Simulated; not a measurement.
Values are calculated unless marked as measured or tabulated.
Species: Th3+. Configuration: [Rn] 7p1 (not the ground configuration).

Level of theory: Dirac Kohn-Sham, PBE, spin-unpolarised, spherical densities, finite nucleus; open shells are shared between the two j in proportion to 2j + 1; Fermi nuclear charge, rms radius 5.7848 fm (a radial shooting solver on a logarithmic mesh with Libxc functionals).

Energy parts (Ry):
part                        energy
total                  -53040.9566
kinetic                 64140.6852
electron-nucleus      -135954.8470
Hartree                 19690.2476
exchange-correlation     -917.0424

Orbitals (lengths in bohr, moments of r in powers of bohr; <r^-3> diverges for s and p1/2):
orbital      occ.  eigenvalue (Ry)      <r^2>  <r^-3>      <r>
1s1/2           2        -8062.073  0.0002787       -  0.01411
2s1/2           2        -1495.043   0.004121       -  0.05847
2p1/2           2        -1441.976   0.002849       -  0.04746
2p3/2           4        -1189.689   0.004017   32620  0.05741
3s1/2           2        -376.0584    0.02664       -   0.1521
3p1/2           2        -351.6522    0.02397       -   0.1430
3p3/2           4        -293.8720    0.03013    8014   0.1610
3d3/2           4        -254.4131    0.02268    1422   0.1390
3d5/2           6        -242.5535    0.02432    1108   0.1443
4s1/2           2        -95.94298     0.1243       -   0.3316
4p1/2           2        -84.96616     0.1243       -   0.3303
4p3/2           4        -70.07512     0.1525    2086   0.3663
4d3/2           4        -52.36772     0.1530   345.2   0.3643
4d5/2           6        -49.61256     0.1621   262.0   0.3752
4f5/2           6        -26.38934     0.1588   63.49   0.3676
4f7/2           8        -25.68691     0.1635   59.58   0.3731
5s1/2           2        -22.58364     0.5451       -   0.6983
5p1/2           2        -18.39600     0.5961       -   0.7286
5p3/2           4        -14.98317     0.7316   476.4   0.8074
5d3/2           4         -8.82873     0.9461   64.13   0.9128
5d5/2           6         -8.32553      1.005   48.08   0.9409
6s1/2           2         -5.19652      2.583       -    1.523
6p1/2           2         -3.96524      3.169       -    1.684
6p3/2           4         -3.35406      3.933   84.25    1.877
7p1/2    0.333333         -1.38634      15.76       -    3.772
7p3/2    0.666667         -1.26157      18.61   17.82    4.102

The highest occupied level is 7p3/2 at -17.164 eV. The density falls to 0.001 e/bohr^3 at r = 4.67 bohr.

Timing: the run behind this took 0.15 s (wall time) on one thread (processor not recorded).
